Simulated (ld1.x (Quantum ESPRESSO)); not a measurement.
# Building the TM potential for curium (Cm) (Wu–Cohen, scalar-relativistic).

The input file (ld1.x (Quantum ESPRESSO) 7.5):

```
&input
   title='Cm', zed=96., rel=1, dft='WC', iswitch=3,
   config='[Rn] 5f7 6d1 6f-2 7s1 7p0',
   nld=4, rlderiv=3.25, eminld=-3.0, emaxld=5.0, deld=0.02
 /
 &inputp
   pseudotype=2, tm=.true., lloc=-2, rcloc=2.80,
   nlcc=.true.,
   file_pseudopw='Cm.UPF', file_wfcaegen='ae.wfc', file_wfcncgen='nc.wfc', file_beta='beta', file_chi='chi'
 /
4
7S  1  0   1.00   0.00  2.75  2.75  0.0
7P  2  1   0.00   0.00  3.00  3.00  0.0
6D  3  2   1.00   0.00  2.70  2.70  0.0
6F  4  3  -2.00   0.50  2.50  2.50  0.0
 &test
   configts(1)='6d1 7s1 7p0'
 /
```

Command:

```bash
ld1.x < Cm.in > Cm.out
```

The program printed (shortened: banner, matrices, multipoles, cross overlaps and the repeated all-electron block are left out):

```
Program LD1 v.7.5
     --------------------------- All-electron run ----------------------------

     Cm
     scalar relativistic calculation

     atomic number is 96.00
     dft =WC   lsd =0 sic =0 latt =0  beta=0.20 tr2=1.0E-14
     Exchange-correlation= WC
                           (   1   4  11   4   0   0   0)
     mesh =1295 r(mesh) = 100.54967 a.u. xmin = -7.00 dx = 0.01250
     1 Ry =  13.60569312 eV, c = 137.03599908

     n l     nl                  e(Ry)          e(Ha)          e(eV)
     1 0     1S 1( 2.00)     -9480.0363     -4740.0182   -128982.4653
     2 0     2S 1( 2.00)     -1802.5050      -901.2525    -24524.3295
     2 1     2P 1( 6.00)     -1472.3072      -736.1536    -20031.7596
     3 0     3S 1( 2.00)      -461.8594      -230.9297     -6283.9168
     3 1     3P 1( 6.00)      -371.2183      -185.6092     -5050.6823
     4 0     4S 1( 2.00)      -121.1543       -60.5772     -1648.3886
     4 1     4P 1( 6.00)       -91.6271       -45.8135     -1246.6502
     3 2     3D 1(10.00)      -298.1499      -149.0749     -4056.5357
     5 0     5S 1( 2.00)       -27.9879       -13.9939      -380.7946
     5 1     5P 1( 6.00)       -18.6612        -9.3306      -253.8992
     4 2     4D 1(10.00)       -63.8440       -31.9220      -868.6425
     6 0     6S 1( 2.00)        -4.5957        -2.2979       -62.5278
     5 2     5D 1(10.00)        -9.3661        -4.6831      -127.4326
     4 3     4F 1(14.00)       -35.0441       -17.5220      -476.7987
     6 1     6P 1( 6.00)        -2.3817        -1.1909       -32.4047
     5 3     5F 1( 7.00)        -0.9713        -0.4856       -13.2150
     6 2     6D 1( 1.00)        -0.5778        -0.2889        -7.8613
     7 0     7S 1( 1.00)        -0.7271        -0.3635        -9.8924
     7 1     7P 1( 0.00)        -0.3956        -0.1978        -5.3818

     final scf error:  3.7E-16 reached in  30 iterations

     Etot =  -62447.133743 Ry,  -31223.566871 Ha, -849636.538117 eV

     Ekin =   75022.310497 Ry,   37511.155248 Ha, 1020730.533998 eV
     Encl = -159472.743382 Ry,  -79736.371691 Ha,-2169737.207932 eV
     Eh   =   23019.339027 Ry,   11509.669514 Ha,  313194.062697 eV
     Exc  =   -1016.039885 Ry,    -508.019943 Ha,  -13823.926880 eV

     normalization and overlap integrals

     s(1S/1S) =  1.000000  <r> =   0.0128  <r2> =    0.0002  r(max) =   0.0075
     s(2S/2S) =  1.000000  <r> =   0.0536  <r2> =    0.0034  r(max) =   0.0450
     s(2P/2P) =  1.000000  <r> =   0.0506  <r2> =    0.0031  r(max) =   0.0392
     s(3S/3S) =  1.000000  <r> =   0.1385  <r2> =    0.0220  r(max) =   0.1285
     s(3P/3P) =  1.000000  <r> =   0.1439  <r2> =    0.0240  r(max) =   0.1318
     s(4S/4S) =  1.000000  <r> =   0.2986  <r2> =    0.1006  r(max) =   0.2860
     s(4P/4P) =  1.000000  <r> =   0.3238  <r2> =    0.1190  r(max) =   0.3082
     s(3D/3D) =  1.000000  <r> =   0.1312  <r2> =    0.0201  r(max) =   0.1079
     s(5S/5S) =  1.000000  <r> =   0.6126  <r2> =    0.4194  r(max) =   0.5831
     s(5P/5P) =  1.000000  <r> =   0.6922  <r2> =    0.5376  r(max) =   0.6526
     s(4D/4D) =  1.000000  <r> =   0.3351  <r2> =    0.1291  r(max) =   0.3082
     s(6S/6S) =  1.000000  <r> =   1.3431  <r2> =    2.0156  r(max) =   1.2345
     s(5D/5D) =  1.000000  <r> =   0.8043  <r2> =    0.7344  r(max) =   0.7303
     s(4F/4F) =  1.000000  <r> =   0.3275  <r2> =    0.1250  r(max) =   0.2653
     s(6P/6P) =  1.000000  <r> =   1.6789  <r2> =    3.1748  r(max) =   1.4891
     s(5F/5F) =  1.000000  <r> =   1.2256  <r2> =    1.8491  r(max) =   0.9145
     s(6D/6D) =  1.000000  <r> =   2.8066  <r2> =    9.2332  r(max) =   2.1938
     s(7S/7S) =  1.000000  <r> =   3.5118  <r2> =   13.8280  r(max) =   3.0745
     s(7P/7P) =  1.000000  <r> =   4.8496  <r2> =   26.4536  r(max) =   4.2024

     ------------------------ End of All-electron run ------------------------

     --------------------- Generating NC pseudopotential ---------------------

      Generating local potential from pseudized AE potential:
      Matching radius rcloc =   2.8000
      Enforcing V''(0)=0 (lloc=-2)

      Local pseudo, rcloc= 2.817 Estimated cut-off energy=     4.10 Ry

      Computing core charge for nlcc:

       r > 2.61 : true rho core
       r < 2.61 : rho core = a sin(br)/r    a=   1.34  b=   1.05

      Integrated core pseudo-charge :   4.18

      Wfc   7S  rcut= 2.747  Using Troullier-Martins method

      Wfc   7P  rcut= 3.036  Using Troullier-Martins method

      Wfc   6D  rcut= 2.680  Using Troullier-Martins method

      Wfc   6F  rcut= 2.486  Using Troullier-Martins method

     ------------------- End of pseudopotential generation -------------------

     Computing logarithmic derivative in   3.25249
     Computing logarithmic derivative in   3.25249
     Computing the partial wave expansion
     R is outside the sphere for l=    0 j= 0.00
     R is outside the sphere for l=    1 j= 0.00
     R is outside the sphere for l=    2 j= 0.00
     R is outside the sphere for l=    3 j= 0.00

     ---------------------- Testing the pseudopotential ----------------------

     Cm
     scalar relativistic calculation

     atomic number is 96.00   valence charge is  3.00
     dft =WC   lsd =0 sic =0 latt =0  beta=0.20 tr2=1.0E-14
     mesh =1295 r(mesh) = 100.54967 xmin = -7.00 dx = 0.01250

     n l     nl             e AE (Ry)        e PS (Ry)    De AE-PS (Ry)
     3 2     6D   1( 1.00)       -0.57779       -0.57779       -0.00000
     1 0     7S   1( 1.00)       -0.72708       -0.72708        0.00000
     2 1     7P   1( 0.00)       -0.39556       -0.39555       -0.00000

     eps = 8.4E-15  iter =  3

     Etot =  -62447.133743 Ry,  -31223.566871 Ha, -849636.538117 eV
     Etotps =    -4.955858 Ry,      -2.477929 Ha,     -67.427877 eV

     Ekin =       1.804785 Ry,       0.902392 Ha,      24.555349 eV
     Encl =      -4.275376 Ry,      -2.137688 Ha,     -58.169460 eV
     Ehrt =       1.136997 Ry,       0.568498 Ha,      15.469627 eV
     Ecxc =      -3.618193 Ry,      -1.809096 Ha,     -49.228023 eV
     (Ecc =      -2.605378 Ry,      -1.302689 Ha,     -35.447970 eV)
     Epseu=      -0.004070 Ry,      -0.002035 Ha,      -0.055371 eV

     ---------------------- End of pseudopotential test ----------------------
```

Note: ghost states, extra bound levels that the all-electron valence spectrum of the same l lacks: f at -27.8 eV, s at -1.18 eV. A true bound ghost makes a file unfit for plane-wave use.

Generation and configuration tests took about 1.9 s on one core of a shared server CPU.

Transferability test of the new file with ld1.x, input:

```
&input
   title='Cm', zed=96., rel=1, dft='WC', iswitch=2,
   config='[Rn] 5f7 6d1 6f-2 7s1 7p0'
 /
 &test
   file_pseudo='Cm.UPF', nconf=8,
   configts(1)='6d1 7s1 7p0',
   configts(2)='6d1 7s2 7p0',
   configts(3)='6d1 7s0 7p0',
   configts(4)='6d1 7s1.5 7p0',
   configts(5)='6d2 7s1 7p0',
   configts(6)='6d1 7s0 7p2',
   configts(7)='6d1 7s1 7p1',
   configts(8)='6d0 7s2 7p1'
 /
```

```bash
ld1.x < Cm.test.in > Cm.test.out
```

Pseudopotential blocks of its output, shortened (energy terms left out):

```
     ---------------------- Testing the pseudopotential ----------------------

     n l     nl             e AE (Ry)        e PS (Ry)    De AE-PS (Ry)
     3 2     6D   1( 1.00)       -0.57779       -0.57779       -0.00000
     1 0     7S   1( 1.00)       -0.72708       -0.72708        0.00000
     2 1     7P   1( 0.00)       -0.39556       -0.39555       -0.00000

     eps = 8.8E-15  iter =  3

     Etot =  -62447.133743 Ry,  -31223.566871 Ha, -849636.538118 eV
     Etotps =    -4.955858 Ry,      -2.477929 Ha,     -67.427879 eV

     ---------------------- End of pseudopotential test ----------------------

          ---------------------- Testing the pseudopotential ----------------------

     n l     nl             e AE (Ry)        e PS (Ry)    De AE-PS (Ry)
     3 2     6D   1( 1.00)       -0.14920       -0.14766       -0.00154
     1 0     7S   1( 2.00)       -0.33531       -0.33454       -0.00077
     2 1     7P   1( 0.00)       -0.07776       -0.07902        0.00126

     eps = 7.2E-15  iter =  8

     Etot =  -62447.661077 Ry,  -31223.830539 Ha, -849643.712865 eV
     Etotps =    -5.482714 Ry,      -2.741357 Ha,     -74.596120 eV
     dEtot_ae =      -0.527334 Ry
     dEtot_ps =      -0.526856 Ry,   Delta E=      -0.000478 Ry

     ---------------------- End of pseudopotential test ----------------------

          ---------------------- Testing the pseudopotential ----------------------

     n l     nl             e AE (Ry)        e PS (Ry)    De AE-PS (Ry)
     3 2     6D   1( 1.00)       -1.06496       -1.07925        0.01429  !
     1 0     7S   1( 0.00)       -1.15752       -1.16903        0.01152  !
     2 1     7P   1( 0.00)       -0.76021       -0.77089        0.01068  !

     eps = 3.0E-15  iter =  5

     Etot =  -62446.196144 Ry,  -31223.098072 Ha, -849623.781434 eV
     Etotps =    -4.013272 Ry,      -2.006636 Ha,     -54.603343 eV
     dEtot_ae =       0.937599 Ry
     dEtot_ps =       0.942586 Ry,   Delta E=      -0.004987 Ry

     ---------------------- End of pseudopotential test ----------------------

          ---------------------- Testing the pseudopotential ----------------------

     n l     nl             e AE (Ry)        e PS (Ry)    De AE-PS (Ry)
     3 2     6D   1( 1.00)       -0.35495       -0.35336       -0.00159
     1 0     7S   1( 1.50)       -0.52589       -0.52491       -0.00098
     2 1     7P   1( 0.00)       -0.23027       -0.23063        0.00036

     eps = 6.8E-15  iter = 10

     Etot =  -62447.446451 Ry,  -31223.723225 Ha, -849640.792725 eV
     Etotps =    -5.268429 Ry,      -2.634214 Ha,     -71.680627 eV
     dEtot_ae =      -0.312708 Ry
     dEtot_ps =      -0.312571 Ry,   Delta E=      -0.000137 Ry

     ---------------------- End of pseudopotential test ----------------------

          ---------------------- Testing the pseudopotential ----------------------

     n l     nl             e AE (Ry)        e PS (Ry)    De AE-PS (Ry)
     3 2     6D   1( 2.00)       -0.12068       -0.11765       -0.00303
     1 0     7S   1( 1.00)       -0.31515       -0.31542        0.00027
     2 1     7P   1( 0.00)       -0.07226       -0.07537        0.00311

     eps = 7.1E-15  iter = 13

     Etot =  -62447.470709 Ry,  -31223.735354 Ha, -849641.122774 eV
     Etotps =    -5.289985 Ry,      -2.644993 Ha,     -71.973915 eV
     dEtot_ae =      -0.336966 Ry
     dEtot_ps =      -0.334128 Ry,   Delta E=      -0.002838 Ry

     ---------------------- End of pseudopotential test ----------------------

          ---------------------- Testing the pseudopotential ----------------------

     n l     nl             e AE (Ry)        e PS (Ry)    De AE-PS (Ry)
     3 2     6D   1( 1.00)       -0.31409       -0.31978        0.00569  !
     1 0     7S   1( 0.00)       -0.46316       -0.46662        0.00346
     2 1     7P   1( 2.00)       -0.17545       -0.17564        0.00019

     eps = 4.9E-15  iter = 15

     Etot =  -62447.114156 Ry,  -31223.557078 Ha, -849636.271625 eV
     Etotps =    -4.934692 Ry,      -2.467346 Ha,     -67.139902 eV
     dEtot_ae =       0.019587 Ry
     dEtot_ps =       0.021166 Ry,   Delta E=      -0.001579 Ry

     ---------------------- End of pseudopotential test ----------------------

          ---------------------- Testing the pseudopotential ----------------------

     n l     nl             e AE (Ry)        e PS (Ry)    De AE-PS (Ry)
     3 2     6D   1( 1.00)       -0.23703       -0.23856        0.00154
     1 0     7S   1( 1.00)       -0.40603       -0.40679        0.00076
     2 1     7P   1( 1.00)       -0.13197       -0.13245        0.00048

     eps = 6.3E-15  iter = 14

     Etot =  -62447.394701 Ry,  -31223.697350 Ha, -849640.088628 eV
     Etotps =    -5.217171 Ry,      -2.608585 Ha,     -70.983222 eV
     dEtot_ae =      -0.260958 Ry
     dEtot_ps =      -0.261313 Ry,   Delta E=       0.000355 Ry

     ---------------------- End of pseudopotential test ----------------------

          ---------------------- Testing the pseudopotential ----------------------

     n l     nl             e AE (Ry)        e PS (Ry)    De AE-PS (Ry)
     3 2     6D   1( 0.00)       -0.28044       -0.28532        0.00488
     1 0     7S   1( 2.00)       -0.43527       -0.43650        0.00123
     2 1     7P   1( 1.00)       -0.14183       -0.14150       -0.00033

     eps = 5.7E-15  iter =  9

     Etot =  -62447.556735 Ry,  -31223.778367 Ha, -849642.293213 eV
     Etotps =    -5.377107 Ry,      -2.688554 Ha,     -73.159272 eV
     dEtot_ae =      -0.422992 Ry
     dEtot_ps =      -0.421250 Ry,   Delta E=      -0.001742 Ry

     ---------------------- End of pseudopotential test ----------------------
```
